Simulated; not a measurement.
Reactions of CH6GeOSi (`[CH3][Ge][O][SiH3]`).

Program: an electronic-structure code. Geometries: PBE0-D4/def2-TZVP. ΔE: electronic, gas phase. CBS: MP2 limit from def2 TZ/QZ plus the TZ coupled-cluster correction, frozen cores. Elements past krypton have def2 core potentials. For Ge, Sn outer-core shells are correlated without core-valence functions, which leaves a few kJ/mol of doubt a bond. Scalar relativity is left out up to krypton. One conformer a species, not always the lowest. Close contacts that the SMILES don't draw, and that count in the energies: O···B 1.68 Å in `BCO`.

Problem. Order these by ΔE at CCSD(T)/CBS, lowest first. (An estimate is asked.)
A. `[CH3][Ge][O][SiH3]` + `C[O][Sn]([CH3])([F])[SH]` → `C[O][Sn]([CH3])([F])[S]C` + `[SiH3][O][GeH]`
B. `[CH3][Ge][O][SiH3]` + `NB(O)O[SiH3]` → `COB(N)O[SiH3]` + `[SiH3][O][GeH]`
C. `[CH3][Ge][O][SiH3]` + `N[SiH2][SiH](O)F` → `[OH][Ge][O][SiH3]` + `C[SiH](F)[SiH2]N`
D. `[CH3][Ge][O][SiH3]` + `[F][Al]([SH])[O][SiH3]` → `[SiH3][O][Ge][O][SiH3]` + `[CH3][Al]([F])[SH]`
E. `[CH3][Ge][O][SiH3]` + `[NH2][Zn][O][SiH3]` → `[CH3][Ge][NH2]` + `[SiH3][O][Zn][O][SiH3]`
F. `[CH3][Ge][O][SiH3]` + `BCO` → `[CH3][Ge][OH]` + `BCO[SiH3]`
G. `[CH3][Ge][O][SiH3]` + `FB[SiH3]` → `FB[SiH2][SiH3]` + `[CH3][Ge][OH]`

Solution. E (-4.6 kcal/mol), C (-2.7 kcal/mol), F (+3.3 kcal/mol), D (+5.5 kcal/mol), A (+15.7 kcal/mol), G (+21.5 kcal/mol), B (+24.8 kcal/mol).

Largest T1 diagnostic: 0.015, for `[SiH3][O][Zn][O][SiH3]`.

Wall-clock times of runs on species here: PBE0-D4/def2-TZVP vibrational analysis (17 runs), 35 s to 7.9 min each. They ran on 2 to 4 threads of various AMD EPYC, Arm Neoverse and Intel Xeon processors (where recorded), plus one NVIDIA H100 GPU for 3 of the runs. Some shared hosts and GPUs; development build.
